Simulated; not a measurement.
The barium ion Ba50+, 6 electrons, occupied as [He] 2s2 2p2 (the NIST ground configuration). Method: scalar-relativistic Kohn-Sham, PBE, spin-polarised, spherical densities, finite nucleus; open shells are filled with parallel spins first (spin-orbit coupling, left out, can overturn this in heavy ions); Fermi nuclear charge, rms radius 4.8378 fm; computed with a radial shooting solver on a logarithmic mesh with Libxc functionals.

Normalised radial functions P(r) = r R(r), r in bohr:

r,1s down
0.001921,1.7714
0.002114,1.9128
0.002327,2.0632
0.002562,2.2228
0.002797,2.3772
0.003079,2.5543
0.003389,2.7403
0.003731,2.9346
0.004107,3.1367
0.004521,3.3457
0.004976,3.5603
0.005477,3.7789
0.005981,3.9813
0.006584,4.2020
0.007247,4.4200
0.007978,4.6320
0.008781,4.8344
0.009666,5.0229
0.01064,5.1930
0.01171,5.3397
0.01279,5.4491
0.01408,5.5361
0.0155,5.5842
0.01706,5.5883
0.01878,5.5438
0.02067,5.4474
0.02275,5.2965
0.02504,5.0905
0.02735,4.8543
0.0301,4.5479
0.03314,4.1962
0.03648,3.8071
0.04015,3.3909
0.0442,2.9594
0.04865,2.5256
0.05355,2.1031
0.05848,1.7365
0.06437,1.3699
0.07085,1.0462
0.07799,0.7710
0.08585,0.5464
0.0945,0.3708
0.104,0.2400
0.1145,0.1474
0.125,0.0897
0.1376,0.0491
0.1515,0.0251
0.1668,0.0119
0.1836,0.0052
0.2021,0.0021
0.2224,0.0007
0.2448,0.0002
0.2674,0.0001
0.2943,0.0000
0.324,0.0000
0.3566,0.0000

1s down: eigenvalue -41848 eV, 0 radial nodes, <r> = 0.0255 bohr, 90 % of the charge inside 0.0459 bohr.

The calculation behind this needed 0.06 s of wall time on one thread of Arm Neoverse V2. The host was shared with other jobs.
